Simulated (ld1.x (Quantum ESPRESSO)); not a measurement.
## Building the TM potential for Cu (PBE, scalar-relativistic).

ld1.x (Quantum ESPRESSO) 7.5 input, shortened:

```
&input
   title='Cu', zed=29., rel=1, dft='PBE', iswitch=3,
   config='[Ar] 3d10 4s1 4p0'
 /
 &inputp
   pseudotype=2, tm=.true., lloc=0,
   nlcc=.true., rcore=0.55
 /
3
3P  2  1   6.00   0.00  0.70  0.70  0.0
3D  3  2  10.00   0.00  1.00  1.00  0.0
3S  1  0   2.00   0.00  1.20  1.20  0.0
 &test
   configts(1)='3s2 3p6 3d10 4s1 4p0'
 /
```

Occupied shells without a wave of their own: 4s. They enter only through the test configuration that unscreens the potential, and ld1.x also counts them in the model core charge.

All-electron outer shells of the reference configuration (PBE, scalar-relativistic, ld1.x):

```json
{"shell": "2s", "level (eV)": "-1062.47", "outermost node (bohr)": "0.07", "outermost maximum (bohr)": "0.20"}
{"shell": "2p", "level (eV)": "-916.98", "outermost node (bohr)": "–", "outermost maximum (bohr)": "0.16"}
{"shell": "3s", "level (eV)": "-114.70", "outermost node (bohr)": "0.29", "outermost maximum (bohr)": "0.61"}
{"shell": "3p", "level (eV)": "-72.14", "outermost node (bohr)": "0.26", "outermost maximum (bohr)": "0.62"}
{"shell": "3d", "level (eV)": "-5.04", "outermost node (bohr)": "–", "outermost maximum (bohr)": "0.60"}
{"shell": "4s", "level (eV)": "-4.61", "outermost node (bohr)": "0.89", "outermost maximum (bohr)": "2.27"}
{"shell": "4p", "level (eV)": "-0.70", "outermost node (bohr)": "0.97", "outermost maximum (bohr)": "3.65"}
```

Task: Estimate the cutoffs (Ry, on a coarse ladder) from which the occupation-weighted sum of valence levels, in a spherical-Bessel basis at the reference potential, stays within 10 and 1 mRy of its value at 400 Ry.

Result: 230 Ry and over 300 Ry.

Task: Does the potential have ghost states?

Result: No extra level below or beside the all-electron valence levels (p, d, s, f tested).

Task: Tests: 3s2 3p6 3d10 4s0 4p0; 3s2 3p6 3d9 4s0 4p0; 3s2 3p6 3d8 4s0 4p0; 3s2 3p6 3d9 4s2 4p0; 3s2 3p6 3d10 4s0.5 4p0; 3s2 3p6 3d7 4s0 4p0; 3s2 3p6 3d9 4s1 4p0. Which has the largest error in its energy relative to the reference configuration, and how large is it?

Result: 3s2 3p6 3d7 4s0 4p0, with -4078 meV (all-electron minus pseudo) on +128.21 eV.

ld1.x takes every shell without a wave as core, so the model core holds the 4s electrons as well and exchange and correlation see them twice. This cancels in the reference configuration, but the file is broken for other ones, and its errors say nothing about a proper core correction.

Time and hardware: the calculation behind this took 2.8 s of wall time on one thread (processor not recorded).
